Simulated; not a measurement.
The numbers below are computed, except where a source is named.
The iridium ion Ir52+, configuration [Ne] 3s1 3p6 3d8 (not the ground configuration).

Level of theory: Dirac Kohn-Sham, PBE, spin-unpolarised, spherical densities, finite nucleus; open shells fill j = l - 1/2 first; Fermi nuclear charge, rms radius 5.4032 fm (a radial shooting solver on a logarithmic mesh with Libxc functionals).

Energy parts (hartree):
| part | energy |
|---|---|
| total | -15533.6867 |
| kinetic | 17911.6038 |
| electron-nucleus | -35682.6193 |
| Hartree | 2468.8727 |
| exchange-correlation | -231.5439 |

Orbitals (lengths in bohr, moments of r in powers of bohr; <r^-3> diverges for s and p1/2; r(max) is where P^2 peaks; r(90%) holds 90 % of the orbital's charge):
orbital,occ.,eigenvalue (hartree),<r^-3>,r(max),r(90%),<r>
1s1/2,2,-2908.968,-,0.01082,0.0318,0.01744
2s1/2,2,-601.2870,-,0.06238,0.114,0.07268
2p1/2,2,-581.6976,-,0.04609,0.0997,0.05991
2p3/2,4,-521.3450,18930,0.05320,0.110,0.06812
3s1/2,1,-218.1349,-,0.1726,0.269,0.1836
3p1/2,2,-209.8061,-,0.1608,0.260,0.1733
3p3/2,4,-195.4690,4757,0.1744,0.278,0.1868
3d3/2,4,-182.3236,836.2,0.1350,0.249,0.1616
3d5/2,4,-179.1242,702.1,0.1387,0.254,0.1658

The highest occupied level is 3d5/2 at -4874.2 eV. Summed over all electrons, <r^2> = 0.5639 bohr^2, which gives a Langevin (diamagnetic) susceptibility term of -0.447 x 10^-6 cm^3/mol. The density falls to 0.001 e/bohr^3 at r = 0.61 bohr.

Timing: the run behind this took 0.09 s on one thread (processor not recorded).
